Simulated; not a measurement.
`Cl[SiH2][SiH](Cl)Cl`. Total charge 0; spin multiplicity 1.

```xyz
8

Cl    0.499    2.576    0.447
Si    0.990    0.666   -0.135
Si   -0.869   -0.706    0.224
Cl   -2.415   -0.056   -0.948
Cl   -0.345   -2.615   -0.313
H     2.144    0.205    0.676
H     1.344    0.673   -1.574
H    -1.348   -0.744    1.624
```

(1) List the harmonic frequencies (cm⁻¹, unscaled) at PBE0-D4/def2-TZVP. (An estimate is asked.)

(2) Is this a minimum?

(3) Give the ideal-gas thermochemistry at 298.15 K and 1 bar (rigid rotor, harmonic oscillator; point group C1, symmetry number 1).

Results:

(1) The program gave: 34, 62, 136, 146, 198, 403, 487, 532, 560, 585, 676, 734, 781, 829, 927, 2232, 2245, 2250.

(2) Yes, all 18 modes are real.

(3) Zero-point energy 82.6 kJ/mol; H(298) − E = 105.9 kJ/mol; entropy 390.2 J/(mol·K), of which translation 172.6, rotation 125.3, vibration 92.4; G(298) − E = -10.4 kJ/mol. Modes under 100 cm⁻¹ are hindered rotations or soft bends, so the harmonic entropy is rough.

Wall-clock times of runs on this molecule (8 atoms): PBE0-D4/def2-TZVP relaxation, 16 s; PBE0-D4/def2-TZVP vibrational analysis, 85 s. They ran on 4 threads of Intel Xeon Platinum 8581C. The hosts were shared with other jobs. The program was a development build.
